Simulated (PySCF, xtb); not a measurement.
C4H8O2S, SMILES O=S1(CCCC1)=O.

GFN2-xTB in xtb at its own geometry gives an orbital gap of 7.39 eV and a dipole moment of 5.76 D.

Geometry optimised at PBE0-D3(BJ)/def2-SVP. The values are those of a single conformer.

Problem. What does CAM-B3LYP/def2-TZVP run with PySCF give? (An estimate is asked for; the answer gives what the named calculation found.)

Solution. gap 10.86 eV (levels -9.47 and 1.39 eV), dipole 5.26 D.
